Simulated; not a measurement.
Match the barriers

Saddle point of CH9BO2, singlet (CH₅B ([BH2][CH3]) + H₂O + H₂O → BH₃O ([BH2][OH]) + CH₄ + H₂O; bonds formed: C2–H7, H5–O8; dative contacts that become bonds: B1–O6; bonds broken: B1–C2, H5–O6, H7–O8), PBE0-D4/def2-TZVP structure:

B1  (-0.742, -0.713, 0.173)
C2  (0.259, 0.331, 1.207)
H3  (-0.149, -1.758, 0.000)
H4  (-1.731, -0.820, 0.858)
H5  (0.286, 0.219, -1.539)
O6  (-1.058, -0.018, -1.129)
H7  (0.809, 0.205, -0.040)
O8  (1.281, 0.355, -1.223)
H9  (-0.289, 1.258, 1.370)
H10  (1.333, 0.577, 1.282)
H11  (0.128, -0.345, 2.052)
H12  (-1.644, -0.569, -1.650)
H13  (1.516, 1.278, -1.362)
(Å)

Computed with an electronic-structure code (basis: def2-TZVPP, with def2-QZVPP for the basis limit); correlated methods freeze the cores. Extrapolation: Hartree–Fock as exp(−7.88 √X), correlation as X^−2.97. Four methods, as single points on the PBE0-D4 structures, gave these electronic barriers from the start structure: 18.01, 27.66, 36.81, 48.29 kcal/mol.

Task: The methods were, in alphabetical order, BHLYP-D4, HF, r2SCAN-D4, SPW92. Which gave which? (A judgement: the text doesn't fix the answer.)

Result: Computed: SPW92 18.01; r2SCAN-D4 27.66; BHLYP-D4 36.81; HF 48.29 kcal/mol. For comparison, CCSD(T) at an estimated basis limit (MP2 extrapolated from triple and quadruple zeta, plus CCSD(T) − MP2 in triple zeta) gives 33.71 kcal/mol.

T1 diagnostic: at most 0.011.

The step is the kind of ligand exchange by which a precursor binds to a hydroxyl group, or is hydrolysed, in atomic layer deposition of oxides.

Labels in which every atom is bracketed show which atoms are joined, not bond orders.

For scale, one of the runs: CCSD(T)/def2-TZVPP, 250 basis functions (an equivalent command: `dft run in.yaml --threads 4`). The run took 35 s on 4 CPU threads (shared host), with 6.1 GiB of host memory at its peak.
